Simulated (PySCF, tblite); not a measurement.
Isomers of C6H14N2, one GFN2-xTB conformer each. Single-point energies are computed at PBE0/pcSseg-1 (PySCF, gas phase, no added dispersion term), electronic only.

```csv
SMILES,GFN2-xTB relative energy (kJ/mol)
C[C@H]1CCCNN1C,0.0
CC/C=N\NC(C)C,53.3
CCN1NCC[C@@H]1C,8.7
CC(C)N(N)C1CC1,114.8
C=CN(C)N(C)CC,92.4
C=CCN(C)N(C)C,128.2
```

Conformers: `[CH3:1][C@H:2]1[CH2:3][CH2:4][CH2:5][NH:6][N:7]1[CH3:8]` with C1–C2–C3–C4 178°, C2–C3–C4–C5 -52°, C3–C4–C5–N6 54°, C4–C5–N6–N7 -61°; `[CH3:1][CH2:2]/[CH:3]=[N:4]\[NH:5][CH:6]([CH3:7])[CH3:8]` with C1–C2–C3–N4 -84°, C3–N4–N5–C6 -159°, N4–N5–C6–C7 -51°; `[CH3:1][CH2:2][N:3]1[NH:4][CH2:5][CH2:6][C@@H:7]1[CH3:8]` with C1–C2–N3–N4 65°, C2–N3–N4–C5 101°, N3–N4–C5–C6 36°, N4–C5–C6–C7 -33°, C5–C6–C7–C8 138°; `[CH3:1][CH:2]([CH3:3])[N:4]([NH2:5])[CH:6]1[CH2:7][CH2:8]1` with C1–C2–N4–N5 65°, C2–N4–N5–H -154° and 88°, C2–N4–C6–C7 147°; `[CH2:1]=[CH:2][N:3]([CH3:4])[N:5]([CH3:6])[CH2:7][CH3:8]` with C1–C2–N3–C4 -11°, C2–N3–N5–C6 95°, N3–N5–C7–C8 58°; `[CH2:1]=[CH:2][CH2:3][N:4]([CH3:5])[N:6]([CH3:7])[CH3:8]` with C1–C2–C3–N4 -129°, C2–C3–N4–C5 71°, C3–N4–N6–C7 -48°.

Q: What does PBE0/pcSseg-1 give for the same structures?

A: 
```
         SMILES  PBE0/pcSseg-1 E (Eh)  PBE0/pcSseg-1 (kJ/mol)  GFN2-xTB (kJ/mol)  point group
 C[C@H]1CCCNN1C            -346.07884                     0.0                0.0           C1
CCN1NCC[C@@H]1C            -346.07589                     7.8                8.7           C1
  CC/C=N\NC(C)C            -346.07127                    19.9               53.3           C1
 CC(C)N(N)C1CC1            -346.04614                    85.9              114.8           C1
  C=CN(C)N(C)CC            -346.04273                    94.8               92.4           C1
  C=CCN(C)N(C)C            -346.02700                   136.1              128.2           C1
```

Both levels put the same isomer lowest; measured from each level's own lowest isomer, the values differ by up to 33.4 kJ/mol (CC/C=N\NC(C)C: 53.3 against 19.9). As drawn, the lowest has an N–H bond, which the highest lacks; the highest has a C=C bond outside aromatic rings, which the lowest lacks. Neighbours about 10 kJ/mol apart or less (C[C@H]1CCCNN1C and CCN1NCC[C@@H]1C; CC(C)N(N)C1CC1 and C=CN(C)N(C)CC) can change places with a better method, another conformer or zero-point energy.

Q: Which frontier levels, dipoles and rotational constants go with these structures?

A: 
| SMILES | HOMO (eV, PBE0/pcSseg-1) | LUMO (eV) | dipole (D) | A, B, C (MHz) |
| --- | --- | --- | --- | --- |
| C[C@H]1CCCNN1C | -6.09 | 1.50 | 1.46 | 2856, 2049, 1296 |
| CCN1NCC[C@@H]1C | -6.05 | 1.31 | 1.60 | 2983, 1691, 1253 |
| CC/C=N\NC(C)C | -6.04 | 0.54 | 1.81 | 4294, 958.3, 926.7 |
| CC(C)N(N)C1CC1 | -6.27 | 1.39 | 1.53 | 3344, 1347, 1257 |
| C=CN(C)N(C)CC | -5.65 | 1.19 | 2.05 | 2794, 1468, 1262 |
| C=CCN(C)N(C)C | -6.12 | 0.36 | 0.93 | 3678, 1158, 1092 |

Q: What happens when harmonic zero-point energies from GFN2-xTB frequencies are added?

A: 
```tsv
SMILES	ZPE (kJ/mol)	electronic (kJ/mol)	with ZPE (kJ/mol)
C[C@H]1CCCNN1C	521.4	0.0	0.0
CCN1NCC[C@@H]1C	519.8	7.8	6.1
CC/C=N\NC(C)C	512.1	19.9	10.5
CC(C)N(N)C1CC1	513.7	85.9	78.1
C=CN(C)N(C)CC	507.6	94.8	81.0
C=CCN(C)N(C)C	505.8	136.1	120.5
```

The zero-point energies span 15.6 kJ/mol. The order is unchanged.

Wall-clock times with 22 atoms in the input, where recorded: PBE0/pcSseg-1 NMR shielding in PySCF (6 runs), 33 s to 2 min each. They ran on one thread of Arm Neoverse V1 or Arm Neoverse V2 (where recorded). Some hosts were shared with other jobs.
